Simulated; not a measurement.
## Molecular dynamics, step by step

C₂H₈BFO, singlet, SPW92/def2-SVP. Settings (timestep in fs, temperature in K; T counts 33 degrees of freedom):

```yaml
hamiltonian: {xc: lda}
md: {n_steps: 30, timestep: 0.5, temperature: 500, ensemble: nve, seed: 387, initial_velocities: maxwell_boltzmann}
```

Start, the saddle point found with PBE0-D4 in triple zeta (not stationary at another level):

```
atom    x (Å)    y (Å)    z (Å)
  B1   0.0954  -0.0040   0.1130
  O2   1.6125  -0.1559   0.1996
  C3  -0.6752  -1.2911   0.5728
  C4  -0.4112   0.9318  -1.0474
  H5   1.2920   0.5719   1.1530
  F6   0.3015   0.9699   1.5157
  H7   2.0561   0.3628  -0.4790
  H8  -0.7012  -2.0212  -0.2433
  H9  -1.7122  -1.0647   0.8331
 H10  -0.2057  -1.7767   1.4319
 H11  -0.3767   0.4008  -2.0050
 H12   0.1761   1.8497  -1.1540
 H13  -1.4513   1.2267  -0.8905
```

```json
{"step": "0", "time (fs)": "0.00", "potential energy less the start (meV)": "0.0", "kinetic energy (meV)": "710.9", "T (K)": "500"}
{"step": "2", "time (fs)": "1.00", "potential energy less the start (meV)": "29.5", "kinetic energy (meV)": "682.2", "T (K)": "480"}
{"step": "4", "time (fs)": "2.00", "potential energy less the start (meV)": "150.5", "kinetic energy (meV)": "563.4", "T (K)": "396"}
{"step": "6", "time (fs)": "3.00", "potential energy less the start (meV)": "241.0", "kinetic energy (meV)": "473.5", "T (K)": "333"}
{"step": "8", "time (fs)": "4.00", "potential energy less the start (meV)": "265.6", "kinetic energy (meV)": "448.2", "T (K)": "315"}
{"step": "10", "time (fs)": "5.00", "potential energy less the start (meV)": "260.3", "kinetic energy (meV)": "453.1", "T (K)": "319"}
{"step": "12", "time (fs)": "6.00", "potential energy less the start (meV)": "255.0", "kinetic energy (meV)": "458.3", "T (K)": "322"}
{"step": "14", "time (fs)": "7.00", "potential energy less the start (meV)": "250.0", "kinetic energy (meV)": "463.8", "T (K)": "326"}
{"step": "16", "time (fs)": "8.00", "potential energy less the start (meV)": "217.7", "kinetic energy (meV)": "496.1", "T (K)": "349"}
{"step": "18", "time (fs)": "9.00", "potential energy less the start (meV)": "150.2", "kinetic energy (meV)": "562.9", "T (K)": "396"}
{"step": "20", "time (fs)": "10.00", "potential energy less the start (meV)": "80.9", "kinetic energy (meV)": "631.7", "T (K)": "444"}
{"step": "22", "time (fs)": "11.00", "potential energy less the start (meV)": "32.0", "kinetic energy (meV)": "680.8", "T (K)": "479"}
{"step": "24", "time (fs)": "12.00", "potential energy less the start (meV)": "-14.5", "kinetic energy (meV)": "727.6", "T (K)": "512"}
{"step": "26", "time (fs)": "13.00", "potential energy less the start (meV)": "-76.2", "kinetic energy (meV)": "789.0", "T (K)": "555"}
{"step": "28", "time (fs)": "14.00", "potential energy less the start (meV)": "-127.2", "kinetic energy (meV)": "839.0", "T (K)": "590"}
{"step": "30", "time (fs)": "15.00", "potential energy less the start (meV)": "-110.1", "kinetic energy (meV)": "822.0", "T (K)": "578"}
```

Step 22, positions (Å) and forces (eV/Å):

| atom | x | y | z | Fx | Fy | Fz |
| --- | --- | --- | --- | --- | --- | --- |
| B1 | 0.093 | 0.047 | 0.173 | -0.630 | 0.783 | 1.919 |
| O2 | 1.643 | -0.166 | 0.162 | 1.270 | -0.542 | -2.703 |
| C3 | -0.650 | -1.263 | 0.608 | -0.029 | 0.710 | -1.037 |
| C4 | -0.375 | 0.923 | -1.017 | -0.208 | -0.619 | 0.105 |
| H5 | 1.514 | 0.262 | 1.025 | 0.485 | 1.255 | 2.440 |
| F6 | 0.228 | 0.938 | 1.468 | -0.027 | -0.652 | -1.194 |
| H7 | 2.054 | 0.544 | -0.428 | -0.552 | -0.824 | 0.681 |
| H8 | -0.664 | -1.898 | -0.280 | -0.031 | -0.792 | -0.360 |
| H9 | -1.695 | -0.991 | 0.784 | -0.583 | 0.144 | 0.157 |
| H10 | -0.301 | -1.797 | 1.483 | 0.507 | -0.376 | 0.608 |
| H11 | -0.578 | 0.344 | -1.924 | -0.091 | -0.281 | -0.469 |
| H12 | 0.289 | 1.745 | -1.275 | 0.409 | 0.712 | -0.096 |
| H13 | -1.334 | 1.316 | -0.668 | -0.521 | 0.483 | -0.049 |

Last step (30):

| atom | x (Å) | y (Å) | z (Å) |
| --- | --- | --- | --- |
| B1 | 0.0907 | 0.0826 | 0.2489 |
| O2 | 1.6618 | -0.1771 | 0.1409 |
| C3 | -0.6470 | -1.2457 | 0.6090 |
| C4 | -0.3685 | 0.9161 | -1.0183 |
| H5 | 1.6318 | 0.3018 | 1.1074 |
| F6 | 0.2043 | 0.9159 | 1.4355 |
| H7 | 2.0153 | 0.5824 | -0.3614 |
| H8 | -0.6587 | -2.0129 | -0.2732 |
| H9 | -1.7444 | -0.9417 | 0.7597 |
| H10 | -0.2410 | -1.8219 | 1.4496 |
| H11 | -0.6827 | 0.3003 | -1.9051 |
| H12 | 0.3213 | 1.7738 | -1.2757 |
| H13 | -1.3092 | 1.4398 | -0.6464 |

Hardware: 8 CPU threads of an Arm Neoverse V1, shared host. Wall time about 13 s.
